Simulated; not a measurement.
All-electron atom: Rn LXXVI in [Ne] 3s1. All-electron calculation, non-relativistic Kohn-Sham, LDA (Slater exchange, Perdew-Wang correlation), spin-unpolarised, spherical densities, point nucleus; relativity is left out, which matters for an element this heavy. Program: a radial shooting solver on a logarithmic mesh with Libxc functionals.

Normalised radial functions P(r) = r R(r), r in bohr:

```
   r/bohr * 2s, o 2p, + 3s (the largest magnitude, 3.98, reaches the edge; | marks zero, & curves that meet)
 0.001115                             o + *
 0.001247                             o + *
 0.001384                             o + *
 0.001547                             o  + *
 0.001717                             o  + *
 0.001921                             o  +  *
 0.002131                             o  +  *
 0.002384                             o   +  *
 0.002666                             |o  +   *
 0.002958                             |o  +   *
 0.003309                             |o   +   *
 0.003672                             |o   +    *
 0.004107                             |o   +    *
 0.004557                             |o    +    *
 0.005097                             | o   +     *
 0.005656                             | o   +     *
 0.006326                             |  o   +     *
 0.007019                             |  o   +     *
 0.007851                             |   o  +      *
 0.008711                             |    o +      *
 0.009744                             |    o +      *
   0.0109                             |      &     *
  0.01209                             |     + o    *
  0.01353                             |     +  o  *
  0.01501                             |    +    &
  0.01679                             |   +    *  o
  0.01863                             |  +  *       o
  0.02083                             |+  *           o
  0.02312                             +*                o
  0.02586                          *+ |                   o
  0.02869                      *  +   |                    o
  0.03209                  *    +     |                      o
   0.0359              *      +       |                        o
  0.03983           *       +         |                         o
  0.04455       *          +          |                          o
  0.04943     *           +           |                          o
  0.05529   *              +          |                          o
  0.06135  *                +         |                         o
  0.06862   *                 +       |                       o
  0.07614    *                   +    |                    o
  0.08517      *                     +|                  o
   0.0945         *                   |   +           o
   0.1057             *               |        +   o
   0.1173                *            |         o  +
   0.1312                    *        |      o        +
   0.1467                       *     |    o             +
   0.1628                         *   |  o               +
   0.1821                           * | o               +
   0.2021                            *|o              +
    0.226                            *o            +
   0.2508                             &         +
   0.2805                             &      +
   0.3113                             &   +
   0.3482                             & +
   0.3863                             &+
   0.4321                             &+
   0.4794                             &
   0.5363                             &
```

2s: eigenvalue -21482 eV, 1 radial node at r = 0.0236 bohr, <r> = 0.0727 bohr, 90 % of the charge inside 0.111 bohr. 2p: eigenvalue -21066 eV, 0 radial nodes, <r> = 0.0613 bohr, 90 % of the charge inside 0.0985 bohr. 3s: eigenvalue -9164.3 eV, 2 radial nodes at r = 0.0225, 0.0864 bohr, <r> = 0.168 bohr, 90 % of the charge inside 0.243 bohr.

Run time: the run behind this took 0.03 s of wall time on one thread (processor not recorded).
